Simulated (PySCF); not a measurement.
## Dipole response of At (astatine, neutral)

[Xe] 4f14 5d10 6s2 6p5, 2P determinant. Calculation: PySCF 2.14, in x2c-TZVPPall with one added diffuse shell each of s, p, d, f type (12s8p7d4f, 99 functions); scalar relativity by spin-free X2C-1e. Coupled (time-dependent) response in atomic units; α is the mean over directions.

```csv
method,mean α (bohr³),"α xx, yy, zz",C₆ (like pair),S(−4)
TPSSh,39.91,"36.06, 41.83, 41.83",501.4,294.2
```

S(−4) is the Cauchy moment in α(ω) = α(0) + S(−4) ω² + …

Reference α: 42 ± 4 bohr³ (recommended; Schwerdtfeger and Nagle, table of static dipole polarizabilities (2023 update)). Published C₆: 351.0 (Gould and Bucko (2016)).

Spin-orbit coupling is absent.

α(iu) at TPSSh:

```
u (hartree)  α(iu) (bohr³)
          0          39.91
     0.0500          39.19
      0.100          37.21
      0.200          31.25
      0.300          25.11
      0.500          16.27
      0.750          10.34
       1.00          7.222
       1.50          4.242
       2.00          2.878
       3.00          1.634
       5.00         0.7551
```

A single London oscillator, α(iu) = α/(1 + u²/ω²), gives C₆ = (3/4) ω α². Matching the computed C₆ needs ω = 4 × 501.4 / (3 × 39.91²) = 0.420 hartree.

The components differ because the open shell of this determinant is not spherical; for a pure term their mean is the scalar polarisability.

Spin-orbit coupling, absent here, splits the open shell strongly.
